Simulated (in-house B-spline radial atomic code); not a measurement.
Ac6+: 2s2 2p6 3s2 3p6 3d10 4s2 4p6 4d10 4f14 5s2 5p6 5d10 6s2 6p5 (with a hole in an inner shell)

Level of theory: Dirac-Hartree-Fock, average of configuration, Fermi nucleus of rms radius 5.66974 fm; calculated with a radial B-spline atomic code at the basis-set limit.

Effective charges: Z_r = [3n² - l(l+1)]/(2<r>) from the radius, Z_e = n√(-2ε) from the energy, and Slater's rules. Values are occupation-weighted means over j. An effective charge above Z reflects the relativistic contraction of the inner shells.

```tsv
shell	electrons	ε (eV)	<r> (bohr)	Z_r	Z_e	Slater
2s	2	-20914	0.0584	102.74	78.41	86.55
2p	6	-18062	0.05361	93.26	72.87	86.55
3s	2	-5408.3	0.1512	89.29	59.81	79.75
3p	6	-4567.5	0.1531	81.66	54.97	79.75
3d	10	-3637	0.1403	74.86	49.05	69.85
4s	2	-1465.2	0.3287	73.02	41.51	63.25
4p	6	-1176.6	0.3482	66.06	37.20	63.25
4d	10	-822.78	0.3628	57.89	31.11	51.85
4f	14	-455.82	0.3614	49.80	23.15	40.45
5s	2	-391.11	0.6916	54.22	26.81	33.35
5p	6	-296.76	0.7649	47.72	23.35	33.35
5d	10	-176.16	0.8953	38.54	17.99	19.85
6s	2	-117.34	1.469	36.76	17.62	13.60
6p	5	-89.355	1.679	31.56	15.38	13.60
```

The least bound orbital is 6p3/2 at -85.81 eV, and it is also the most diffuse (<r> = 1.729 bohr).

Spin-orbit splittings of the orbital energies (j = l + 1/2 above j = l - 1/2 when positive): 2p 3523 eV, 3p 817.6 eV, 3d 170.9 eV, 4p 214.7 eV, 4d 41.2 eV, 4f 10.5 eV, 5p 50.12 eV, 5d 7.928 eV, 6p 10.63 eV.

Run time: the calculation behind this needed 1.6 s on one thread (processor not recorded).
